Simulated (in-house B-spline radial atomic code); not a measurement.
Ionisation energies along the 4-electron series, configuration [He] 2s2, as differences of self-consistent energies. Dirac energy differences include first-order Breit, QED and recoil terms. NIST's values go from ground level to ground level; the uncertainty of those that are theory runs from under 0.1 % in few-electron ions to several per cent in heavy many-electron ones. Computed with a radial B-spline atomic code at the basis-set limit: Dirac-Hartree-Fock, average of the configuration, finite nuclei.

```json
{"ion": "Ta69+", "configuration after": "[He] 2s1", "ionisation energy (eV)": "18755.8", "IE/(q+1)² (eV)": "3.8277", "-ε less Coulomb ΔSCF (eV)": "0.36119", "Breit and QED recoil part (eV)": "-37.193", "tabulated value (eV)": "18760", "tabulated kind": "tabulated theory", "computed minus tabulated (eV)": "-4"}
{"ion": "W70+", "configuration after": "[He] 2s1", "ionisation energy (eV)": "19348.1", "IE/(q+1)² (eV)": "3.8381", "-ε less Coulomb ΔSCF (eV)": "0.36418", "Breit and QED recoil part (eV)": "-39.085", "tabulated value (eV)": "19362", "tabulated kind": "semi-empirical", "computed minus tabulated (eV)": "-14"}
{"ion": "Re71+", "configuration after": "[He] 2s1", "ionisation energy (eV)": "19952.6", "IE/(q+1)² (eV)": "3.8489", "-ε less Coulomb ΔSCF (eV)": "0.36727", "Breit and QED recoil part (eV)": "-41.054", "tabulated value (eV)": "19950", "tabulated kind": "tabulated theory", "computed minus tabulated (eV)": "3"}
{"ion": "Os72+", "configuration after": "[He] 2s1", "ionisation energy (eV)": "20569.6", "IE/(q+1)² (eV)": "3.8599", "-ε less Coulomb ΔSCF (eV)": "0.37045", "Breit and QED recoil part (eV)": "-43.103", "tabulated value (eV)": "20570", "tabulated kind": "tabulated theory", "computed minus tabulated (eV)": "0"}
{"ion": "Ir73+", "configuration after": "[He] 2s1", "ionisation energy (eV)": "21199.4", "IE/(q+1)² (eV)": "3.8713", "-ε less Coulomb ΔSCF (eV)": "0.37374", "Breit and QED recoil part (eV)": "-45.234", "tabulated value (eV)": "21200", "tabulated kind": "tabulated theory", "computed minus tabulated (eV)": "-1"}
{"ion": "Pt74+", "configuration after": "[He] 2s1", "ionisation energy (eV)": "21842.2", "IE/(q+1)² (eV)": "3.8831", "-ε less Coulomb ΔSCF (eV)": "0.37714", "Breit and QED recoil part (eV)": "-47.451", "tabulated value (eV)": "21840", "tabulated kind": "tabulated theory", "computed minus tabulated (eV)": "2"}
{"ion": "Au75+", "configuration after": "[He] 2s1", "ionisation energy (eV)": "22498.2", "IE/(q+1)² (eV)": "3.8951", "-ε less Coulomb ΔSCF (eV)": "0.38066", "Breit and QED recoil part (eV)": "-49.756", "tabulated value (eV)": "22500", "tabulated kind": "tabulated theory", "computed minus tabulated (eV)": "-2"}
{"ion": "Hg76+", "configuration after": "[He] 2s1", "ionisation energy (eV)": "23167.7", "IE/(q+1)² (eV)": "3.9075", "-ε less Coulomb ΔSCF (eV)": "0.38429", "Breit and QED recoil part (eV)": "-52.153", "tabulated value (eV)": "23170", "tabulated kind": "tabulated theory", "computed minus tabulated (eV)": "-2"}
{"ion": "Tl77+", "configuration after": "[He] 2s1", "ionisation energy (eV)": "23851.1", "IE/(q+1)² (eV)": "3.9203", "-ε less Coulomb ΔSCF (eV)": "0.38804", "Breit and QED recoil part (eV)": "-54.645", "tabulated value (eV)": "23850", "tabulated kind": "tabulated theory", "computed minus tabulated (eV)": "1"}
{"ion": "Pb78+", "configuration after": "[He] 2s1", "ionisation energy (eV)": "24548.5", "IE/(q+1)² (eV)": "3.9334", "-ε less Coulomb ΔSCF (eV)": "0.39192", "Breit and QED recoil part (eV)": "-57.236", "tabulated value (eV)": "24550", "tabulated kind": "tabulated theory", "computed minus tabulated (eV)": "-1"}
{"ion": "Bi79+", "configuration after": "[He] 2s1", "ionisation energy (eV)": "25260.4", "IE/(q+1)² (eV)": "3.9469", "-ε less Coulomb ΔSCF (eV)": "0.39594", "Breit and QED recoil part (eV)": "-59.93", "tabulated value (eV)": "25260", "tabulated kind": "tabulated theory", "computed minus tabulated (eV)": "0"}
{"ion": "Po80+", "configuration after": "[He] 2s1", "ionisation energy (eV)": "25986.9", "IE/(q+1)² (eV)": "3.9608", "-ε less Coulomb ΔSCF (eV)": "0.40009", "Breit and QED recoil part (eV)": "-62.731", "tabulated value (eV)": "25990", "tabulated kind": "tabulated theory", "computed minus tabulated (eV)": "-3"}
{"ion": "At81+", "configuration after": "[He] 2s1", "ionisation energy (eV)": "26728.8", "IE/(q+1)² (eV)": "3.9751", "-ε less Coulomb ΔSCF (eV)": "0.40439", "Breit and QED recoil part (eV)": "-65.637", "tabulated value (eV)": "26730", "tabulated kind": "tabulated theory", "computed minus tabulated (eV)": "-1"}
{"ion": "Rn82+", "configuration after": "[He] 2s1", "ionisation energy (eV)": "27485.4", "IE/(q+1)² (eV)": "3.9897", "-ε less Coulomb ΔSCF (eV)": "0.40882", "Breit and QED recoil part (eV)": "-68.659", "tabulated value (eV)": "27490", "tabulated kind": "tabulated theory", "computed minus tabulated (eV)": "-5"}
{"ion": "Fr83+", "configuration after": "[He] 2s1", "ionisation energy (eV)": "28258.3", "IE/(q+1)² (eV)": "4.0049", "-ε less Coulomb ΔSCF (eV)": "0.41344", "Breit and QED recoil part (eV)": "-71.796", "tabulated value (eV)": "28260", "tabulated kind": "tabulated theory", "computed minus tabulated (eV)": "-2"}
{"ion": "Ra84+", "configuration after": "[He] 2s1", "ionisation energy (eV)": "29047.4", "IE/(q+1)² (eV)": "4.0204", "-ε less Coulomb ΔSCF (eV)": "0.41821", "Breit and QED recoil part (eV)": "-75.056", "tabulated value (eV)": "29050", "tabulated kind": "tabulated theory", "computed minus tabulated (eV)": "-3"}
{"ion": "Ac85+", "configuration after": "[He] 2s1", "ionisation energy (eV)": "29853.6", "IE/(q+1)² (eV)": "4.0364", "-ε less Coulomb ΔSCF (eV)": "0.42318", "Breit and QED recoil part (eV)": "-78.44", "tabulated value (eV)": "29850", "tabulated kind": "tabulated theory", "computed minus tabulated (eV)": "4"}
{"ion": "Th86+", "configuration after": "[He] 2s1", "ionisation energy (eV)": "30675.7", "IE/(q+1)² (eV)": "4.0528", "-ε less Coulomb ΔSCF (eV)": "0.42829", "Breit and QED recoil part (eV)": "-81.964", "tabulated value (eV)": "30680", "tabulated kind": "tabulated theory", "computed minus tabulated (eV)": "-4"}
{"ion": "Pa87+", "configuration after": "[He] 2s1", "ionisation energy (eV)": "31516.7", "IE/(q+1)² (eV)": "4.0698", "-ε less Coulomb ΔSCF (eV)": "0.43365", "Breit and QED recoil part (eV)": "-85.614", "tabulated value (eV)": "31520", "tabulated kind": "tabulated theory", "computed minus tabulated (eV)": "-3"}
{"ion": "U88+", "configuration after": "[He] 2s1", "ionisation energy (eV)": "32373.6", "IE/(q+1)² (eV)": "4.0871", "-ε less Coulomb ΔSCF (eV)": "0.43914", "Breit and QED recoil part (eV)": "-89.425", "tabulated value (eV)": "32400", "tabulated kind": "tabulated theory", "computed minus tabulated (eV)": "-26"}
{"ion": "Np89+", "configuration after": "[He] 2s1", "ionisation energy (eV)": "33251.4", "IE/(q+1)² (eV)": "4.1051", "-ε less Coulomb ΔSCF (eV)": "0.44492", "Breit and QED recoil part (eV)": "-93.365", "tabulated value (eV)": "33300", "tabulated kind": "tabulated theory", "computed minus tabulated (eV)": "-49"}
```

Run times: 42 timed runs behind this needed 0.09 to 0.4 s of wall time each (median 0.17 s), on one thread (processor not recorded).
